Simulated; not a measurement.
Input:

Input:
```yaml
crystal:
  periodic: [false, false, false]
  atoms:
    - {symbol: O, position_ang: [-0.00000000, -0.00000000, -1.57305499]}
    - {symbol: Sn, position_ang: [0.00000000, 0.00000000, 0.30243482]}
    - {symbol: H, position_ang: [-0.00000000, -0.00000000, -2.53730097]}
basis:
  gaussian:
    orbitals: def2-TZVP
hamiltonian:
  xc: {name: PBE0}
total_charge: 1
relax: {f_tol: 0.003, max_steps: 100}
```

Question: Which total energy does the run end on?

Answer: -289.84071 Eh (PBE0/def2-TZVP). The basis has 87 functions.
